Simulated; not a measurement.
An input meant for C3H4AgIN2⁺, that is Ag(IH)I with one electron fewer (charge 1, doublet; atoms displaced at random, 0.08 Å in each coordinate).

```yaml
crystal:
  periodic: [false, false, false]
  atoms:
    - {symbol: Ag, position_ang: [-0.073587, 0.055179, -2.555452]}
    - {symbol: C, position_ang: [0.080055, -0.195390, -0.494412]}
    - {symbol: C, position_ang: [-0.612385, -0.066211, 1.527848]}
    - {symbol: C, position_ang: [0.638608, 0.202349, 1.514621]}
    - {symbol: I, position_ang: [-0.003150, 0.068161, -5.308537]}
    - {symbol: N, position_ang: [-1.066846, -0.093168, 0.235769]}
    - {symbol: N, position_ang: [1.057404, 0.280489, 0.344166]}
    - {symbol: H, position_ang: [-2.020043, -0.163496, -0.093146]}
    - {symbol: H, position_ang: [-1.359365, -0.103640, 2.403120]}
    - {symbol: H, position_ang: [1.293112, 0.249160, 2.418615]}
    - {symbol: H, position_ang: [2.066088, 0.078262, -0.167940]}
basis:
  gaussian: {orbitals: def2-SVP, final_grid: {core_spheres: 1, valence_spheres: 1, degree: 5}}
total_charge: 1
magnetization: {spin_polarized: true, initial_magnetization: 1}
hamiltonian: {xc: {name: r2SCAN}}
scf: {omitted_lower_state_checks: [starts]}
output: {forces: true}
```

```sh
$ dft run in.yaml --threads 4 --pin off --events-out ev --progress --plain --max-ram 4787MiB
```

Shortened log:

```
Functional definition: r2SCAN
1648 factors; their error is unknown
mean field evaluation 1: about -18174.0948 eV, gradient 9.2e1 eV
mean field evaluation 2: about -15934.4680 eV, gradient 4.2e2 eV
mean field evaluation 4: about -18233.5897 eV, gradient 3.5e1 eV
mean field evaluation 8: about -18242.3728 eV, gradient 1.3e1 eV
mean field evaluation 16: about -18212.7569 eV, gradient 6.2e1 eV
mean field evaluation 32: about -18224.4911 eV, gradient 4.7e-1 eV
mean field -18224.49413738 eV, -669.7378065430 hartree, gradient 5.5e-6 eV, S^2 0.764761; 0 other end points of the search recorded, 0 dependent functions left out
reference -18224.49419062 eV, -669.7378084994 hartree; 40, 39 occupied and 107, 108 virtual orbitals, 1648 factors
Total energy: -18224.49419062 eV, -669.7378084994 hartree
Atom 0 at    -0.073587     0.055179    -2.555452 Å, force     5.344417    -6.014865     7.527834 eV/Å
Atom 1 at     0.080055    -0.195390    -0.494412 Å, force    -9.996588    16.140287    12.345144 eV/Å
Atom 2 at    -0.612385    -0.066211     1.527848 Å, force     1.923162     2.155403   -13.029068 eV/Å
Atom 3 at     0.638608     0.202349     1.514621 Å, force    -2.943566    -1.398595   -13.995203 eV/Å
Atom 4 at    -0.003150     0.068161    -5.308537 Å, force    -1.455731     1.631687     0.938144 eV/Å
Atom 5 at    -1.066846    -0.093168     0.235769 Å, force    19.606594    -3.247776     6.316389 eV/Å
Atom 6 at     1.057404     0.280489     0.344166 Å, force   -15.093757   -11.107208     3.618914 eV/Å
Atom 7 at    -2.020043    -0.163496    -0.093146 Å, force     8.435803     0.483671     3.231421 eV/Å
Atom 8 at    -1.359365    -0.103640     2.403120 Å, force     5.153627     0.436052    -5.279689 eV/Å
Atom 9 at     1.293112     0.249160     2.418615 Å, force    -4.644973    -0.296581    -5.946272 eV/Å
Atom 10 at     2.066088     0.078262    -0.167940 Å, force    -6.328989     1.217925     4.272387 eV/Å
Dipole moment:     0.052562    -0.092629     3.457107 e Å
Checks for a lower state left out: starts
```

In this input the integration grid is far too coarse. Self-consistency was reached. The result belongs to that input, not to the species as meant.

In the def2 sets Ag, I take a core potential; there is no spin–orbit coupling.

The run behind this (11 atoms in its input) took 3.1 s of wall time on 4 threads of Intel Xeon 6975P-C. The host was shared, and the program was a development build.
